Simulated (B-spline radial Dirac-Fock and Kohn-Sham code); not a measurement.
Model: Dirac-Fock densities. Program: a radial atomic solver.

**Question.** This computed X-ray form factor belongs to an atom or ion in its tabulated ground configuration. Which?

| sin θ/λ (Å⁻¹) | f₀ |
| --- | --- |
| 0.05 | 30.839 |
| 0.1 | 30.368 |
| 0.15 | 29.624 |
| 0.2 | 28.657 |
| 0.5 | 21.242 |
| 1 | 11.793 |
| 1.2 | 9.433 |
| 1.4 | 7.821 |
| 4 | 2.324 |

**Answer.** Zr⁹⁺, with 31 electrons in [Ar] 3d10 4s2 4p1. f₀ tends to the number of electrons as s goes to zero, which the first rows give only roughly, and the rate of fall reflects the nuclear charge, 40.

**Question.** This computed X-ray form factor belongs to an atom or ion in its tabulated ground configuration. Which?

| sin θ/λ (Å⁻¹) | f₀ |
| --- | --- |
| 0.05 | 10.000 |
| 0.1 | 9.999 |
| 0.15 | 9.997 |
| 0.2 | 9.994 |
| 0.4 | 9.977 |
| 0.7 | 9.931 |
| 0.9 | 9.886 |
| 1.1 | 9.830 |
| 1.2 | 9.798 |

**Answer.** Db⁹⁵⁺, with 10 electrons in [He] 2s2 2p6. f₀ tends to the number of electrons as s goes to zero, which the first rows give only roughly, and the rate of fall reflects the nuclear charge, 105.

**Question.** This computed X-ray form factor belongs to an atom or ion in its tabulated ground configuration. Which?

```
sin θ/λ (Å⁻¹)      f₀
         0.08  50.851
         0.15  50.479
         0.56  44.414
         0.69  41.515
         0.86  37.438
         1.32  27.030
         2.52  14.561
         3.13  12.001
         4.81   6.727
```

**Answer.** U⁴¹⁺, with 51 electrons in [Kr] 4d10 4f5. f₀ tends to the number of electrons as s goes to zero, which the first rows give only roughly, and the rate of fall reflects the nuclear charge, 92.
